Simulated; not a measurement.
## Redistribution: CH2BrF + C2H3F → CH3F + C2H2BrF

Gas-phase species: CH2BrF (bromofluoromethane) `FCBr`, singlet; C2H3F `C=CF`, singlet; CH3F `CF`, singlet; C2H2BrF `C=C(F)Br`, singlet. The partners trade Br for H; both sit on C, so the bond types are kept.

Shapes, held fixed at every level: PBE0-D4/def2-TZVP. Programs: an electronic-structure code. Electronic energies: no zero-point or thermal term.

```tsv
level	kind	ΔE (kJ/mol)	less CCSD(T)/def2-TZVPP
HF/def2-SVP	Hartree–Fock	+14.3	+7.5
HF/def2-TZVPP	Hartree–Fock	+16.0	+9.2
r2SCAN0-D4/def2-TZVPP	global hybrid	+6.9	+0.1
B2PLYP/def2-TZVPP	double hybrid	+7.9	+1.1
MP2/def2-TZVPP	perturbation theory	+2.6	-4.2
CCSD/def2-TZVPP	coupled cluster or CI	+8.1	+1.3
CCSD(T)/def2-TZVPP	coupled cluster or CI	+6.8	0.0
```

The highest level, CCSD(T)/def2-TZVPP, gives ΔE = +6.8 kJ/mol; the levels span +2.6 to +16.0. The column of differences is taken from that level and isn't an error. No measured value is set beside it here. Relativity is left out for Br. Outer-core shells of Br are correlated, in sets that cover them unevenly.

Cost: 19 timed runs behind this (inputs of 5 to 6 atoms) needed 0.25 to 30 s of wall time each (median 2 s), on 2 threads (processor not recorded), plus one NVIDIA H100 GPU for one of the runs. Some GPUs were shared, so the times are rough. The program was a development build.
